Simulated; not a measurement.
The same path of CH7NSeSi (11 atoms, charge 0, multiplicity 1) was run twice with different band settings. Lost on the way: Si2–H8. Made: N1–H8.

The calculation used RKS B3LYP-D4/def2-SVP.

Relaxed end points:

```xyz
11
Properties=species:S:1:pos:R:3
N -1.219 1.174 -0.462
Si -0.648 -0.036 0.638
C 1.221 -0.170 0.412
Se 1.700 -0.649 -1.455
H -0.977 1.075 -1.444
H -2.154 1.555 -0.355
H -1.201 -1.421 0.462
H -0.998 0.412 2.019
H 1.688 0.815 0.565
H 1.700 -0.883 1.099
H 0.956 -1.927 -1.459
```

```xyz
11
Properties=species:S:1:pos:R:3
N -1.233 0.966 -0.034
Si -0.558 -0.410 1.314
C 1.243 -0.347 0.553
Se 1.470 -0.254 -1.433
H -0.650 0.885 -0.891
H -2.212 0.807 -0.282
H -1.071 -1.512 0.375
H -1.156 1.924 0.315
H 1.799 0.537 0.907
H 1.810 -1.223 0.907
H 0.622 -1.430 -1.711
```

Common settings: movable images 9; climbing image yes; spring 5.0 eV/Å²; optimiser quadratic models (default); start path through a guess of the saddle point; end points relaxed.

| run | force threshold | iteration limit |
| --- | --- | --- |
| 1 | 0.05 eV/Å | 47 |
| 2 | 0.5 eV/Å | 60 |

Problem. What does each run give, and how far can it be trusted?

Solution. Run 1: converged after 10 iterations, highest image 2.999 eV above the first end. Neighbouring images differ by up to 1.3 eV, so the band resolves the path poorly. A vibrational analysis at the climbing image gives one clearly imaginary mode, 1536i cm⁻¹: a first-order saddle point.
Run 2: converged after 7 iterations, highest image 3.004 eV above the first end. The threshold of 0.5 eV/Å is loose, so the images may lie well off the minimum-energy path. Neighbouring images differ by up to 1.3 eV, so the band resolves the path poorly. The order of the stationary point at the top wasn't checked.
The orbitals stay closed-shell, which can raise the energy where a bond breaks towards radicals; this wasn't checked here.

Wall time of the runs: B3LYP-D4/def2-SVP relaxation (2 runs, 11 atoms), 37 to 42 s each; B3LYP-D4/def2-SVP vibrational analysis, 2.8 min; B3LYP-D4/def2-SVP path search (2 runs, 11 atoms), 4.3 to 5.7 min each. They ran on 2 threads of Arm Neoverse V1. Launch command: `dft run input.yaml --threads 2 --pin off --max-ram 3072MiB --backend cpu --events-out ev --progress --plain --runs-dir out`. The times give a sense of scale, and aren't a controlled comparison. The hosts were shared, and the program was a development build.
